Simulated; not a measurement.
A structure relaxed at r2SCAN-D4/def2-SVP, charge 0, singlet:

Cartesian coordinates in Å:
```
Cu 1.8080 -0.5533 0.3336
N 0.0532 -0.0154 0.0070
C -0.9763 -0.5438 0.7092
C -2.2978 -0.1667 0.4944
C -2.5817 0.7930 -0.4809
C -1.5204 1.3400 -1.2072
C -0.2242 0.9139 -0.9372
H -0.7142 -1.2914 1.4632
H -3.0909 -0.6252 1.0897
H -3.6109 1.1088 -0.6714
H -1.6884 2.0932 -1.9804
H 0.6323 1.3183 -1.4840
N 3.4874 -1.0698 0.6488
C 4.6098 -1.4177 0.8636
S 6.1141 -1.8839 1.1516
```

**Question.** Give its formula, name or SMILES and point group.

**Answer.** Cu(py)(NCS) (C₆H₅CuN₂S). Point group C2v (tolerance 0.1 Å).

**Question.** Summarise the bond lengths by kind (pairs closer than 1.2 times the sum of covalent radii, bridged metal pairs left out).

**Answer.** 4 × C–C 1.39 to 1.40 Å; 3 × C–N 1.19 to 1.35 Å; 2 × Cu–N 1.79 to 1.86 Å; 1 × C–S 1.60 Å; 5 × C–H 1.09 Å. The metal has 2 neighbours: N 1.86 Å, N 1.79 Å.

The restricted singlet is unstable towards broken spin symmetry in Hartree–Fock (as tested in another run); at r2SCAN-D4/def2-SVP this wasn't settled. The relaxation made no stability test and no search for a lower SCF solution.

Time and hardware: the r2SCAN-D4/def2-SVP relaxation behind this (15 atoms in its input) took 25 s on 4 threads of Arm Neoverse V1. Command: `dft run in.yaml --threads 4 --pin off --events-out ev --progress --plain --max-ram 4787MiB`. The host was shared with other jobs. The program was a development build.
